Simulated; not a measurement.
Species: Nb2+. Configuration: [Ar] 3d10 4s2 4p5 4d4 (not the ground configuration). Method: scalar-relativistic Kohn-Sham, AM05, spin-unpolarised, spherical densities, finite nucleus; Fermi nuclear charge, rms radius 4.324 fm; computed with a radial shooting solver on a logarithmic mesh with Libxc functionals.

Local quantities along the radius. ELF = 1/(1 + alpha^2) is the electron localisation function; alpha = (tau - tau_W)/tau_unif compares the Pauli kinetic energy density with that of the uniform gas; r v_xc is r times the local exchange-correlation potential (hartree bohr); -r V(r) is the screened charge that the Kohn-Sham potential presents (atomic units); 4 pi r^2 rho is in e/bohr. tau is taken from the large components.

r (bohr)	ELF	alpha	r v_xc	-r V(r)	4 pi r^2 rho
0.002408	1.000	0.02204	-0.09094	40.55	3.626
0.002759	0.999	0.02264	-0.1023	40.49	4.567
0.003161	0.999	0.02344	-0.1150	40.41	5.728
0.003592	0.999	0.02441	-0.1283	40.33	7.059
0.004115	0.999	0.02571	-0.1439	40.23	8.766
0.004715	0.999	0.02738	-0.1612	40.12	10.82
0.005402	0.999	0.02949	-0.1803	39.99	13.26
0.006189	0.999	0.03217	-0.2011	39.84	16.11
0.00709	0.999	0.03562	-0.2237	39.67	19.40
0.008123	0.998	0.04007	-0.2480	39.48	23.11
0.009307	0.998	0.04591	-0.2739	39.26	27.20
0.01066	0.997	0.05369	-0.3012	39.02	31.58
0.01222	0.996	0.06424	-0.3295	38.73	36.09
0.014	0.994	0.07888	-0.3585	38.42	40.51
0.01603	0.990	0.09964	-0.3873	38.06	44.58
0.01837	0.983	0.1298	-0.4154	37.67	47.98
0.02105	0.970	0.1749	-0.4416	37.23	50.40
0.02411	0.944	0.2434	-0.4651	36.73	51.58
0.02763	0.891	0.3492	-0.4848	36.18	51.43
0.0314	0.800	0.4995	-0.4991	35.62	50.15
0.03597	0.652	0.7312	-0.5103	34.95	47.96
0.04121	0.483	1.034	-0.5190	34.22	45.58
0.04722	0.358	1.340	-0.5306	33.41	43.87
0.0541	0.307	1.504	-0.5552	32.55	43.71
0.06198	0.332	1.420	-0.5984	31.62	45.67
0.071	0.428	1.156	-0.6520	30.61	49.75
0.08135	0.566	0.8748	-0.7095	29.53	55.13
0.0932	0.689	0.6723	-0.7674	28.37	60.27
0.1068	0.759	0.5642	-0.8196	27.13	63.32
0.1223	0.771	0.5452	-0.8587	25.83	62.81
0.1402	0.718	0.6274	-0.8780	24.47	58.41
0.1606	0.579	0.8522	-0.8757	23.04	51.38
0.184	0.395	1.237	-0.8611	21.55	44.26
0.2108	0.287	1.576	-0.8660	20.04	39.79
0.2415	0.311	1.490	-0.9196	18.52	39.48
0.2744	0.445	1.116	-0.9899	17.07	42.39
0.3144	0.625	0.7742	-1.069	15.53	46.30
0.3602	0.740	0.5928	-1.136	14.03	47.76
0.4127	0.778	0.5343	-1.171	12.61	44.61
0.4728	0.749	0.5786	-1.161	11.30	37.06
0.5417	0.629	0.7686	-1.099	10.08	27.43
0.6206	0.398	1.230	-0.9979	8.956	18.71
0.711	0.213	1.924	-0.9001	7.915	12.97
0.8146	0.202	1.985	-0.8894	7.011	10.49
0.9333	0.380	1.277	-0.9591	6.229	10.05
1.069	0.622	0.7801	-1.019	5.499	10.04
1.225	0.719	0.6255	-1.058	4.845	9.392
1.404	0.697	0.6594	-1.056	4.274	7.891
1.608	0.595	0.8244	-1.009	3.794	5.936
1.842	0.438	1.132	-0.9281	3.405	4.045
2.111	0.275	1.624	-0.8281	3.100	2.536
2.399	0.159	2.300	-0.7290	2.879	1.532
2.748	0.083	3.322	-0.6252	2.699	0.8388
3.149	0.041	4.862	-0.5268	2.560	0.4239
3.607	0.018	7.458	-0.4380	2.451	0.1929
4.133	0.006	12.44	-0.3611	2.365	0.07659
4.735	0.002	23.30	-0.2949	2.296	0.02566
5.425	0.000	50.20	-0.2369	2.237	0.007010
6.215	0.000	127.3	-0.1862	2.186	0.001507

On this mesh the ELF has minima near r = 0.054, 0.21, 0.81 bohr, which separate the shells, and maxima near 0.12 (0.77), 0.41 (0.78), 1.2 (0.72).

Self-consistent cycle (total energy in hartree, residual of the potential): 1: -3808.955381, 7e+00; 2: -3812.570297, 3e+00; 3: -3813.699430, 4e-01; 4: -3813.708717, 3e-01; 5: -3813.716020, 1e-02; 6: -3813.715865, 6e-03; 7: -3813.715879, 1e-04; 8: -3813.715879, 3e-05; 9: -3813.715879, 1e-06; 10: -3813.715879, 7e-07; 11: -3813.715879, 4e-07; 12: -3813.715879, 4e-09.

Cost: the run behind this took 0.12 s of wall time on one thread of Arm Neoverse N1. The host was shared with other jobs, which can slow a run.
